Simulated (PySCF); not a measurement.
**Po²⁺: excitation energy**

Po²⁺ [Xe] 4f14 5d10 6s2 6p2 (3P) → Po²⁺ [Xe] 4f14 5d10 6s2 6p1 6d1 (high-spin determinant), as a difference of total energies. Calculation: PySCF 2.14, in aug-cc-pVTZ-PP with ECP60MDF (6s5p4d2f, 55 functions); a scalar-relativistic core potential. Correlated levels: valence: 5s2 5p6 5d10 frozen. The calculations carry no spin-orbit coupling.

```json
{"method": "UHF", "excitation energy (eV)": "12.662"}
{"method": "LDA", "excitation energy (eV)": "11.981"}
{"method": "PBE", "excitation energy (eV)": "11.761"}
{"method": "PBE0", "excitation energy (eV)": "12.100"}
{"method": "r2SCAN", "excitation energy (eV)": "12.247"}
{"method": "PW91", "excitation energy (eV)": "11.801"}
{"method": "BP86", "excitation energy (eV)": "11.801"}
{"method": "PBEsol", "excitation energy (eV)": "11.868"}
{"method": "BHandHLYP", "excitation energy (eV)": "12.342"}
{"method": "MP2 (valence)", "excitation energy (eV)": "12.422"}
{"method": "SCS-MP2 (valence)", "excitation energy (eV)": "12.435"}
```

How much does correlation contribute at MP2 (valence)?

12.422 − (12.662) = -0.240 eV, measured against UHF.

Spin-orbit coupling is strong in these open shells (close to jj coupling). The scalar numbers leave it out and a first-order estimate fails, so it can dominate the gap to the real levels.

The promoted electron is Rydberg-like, and one or two diffuse shells describe it only roughly, which tends to raise the upper state.

One determinant can mix LS terms or lose the atom's symmetry, so its energy needn't be that of a pure term.
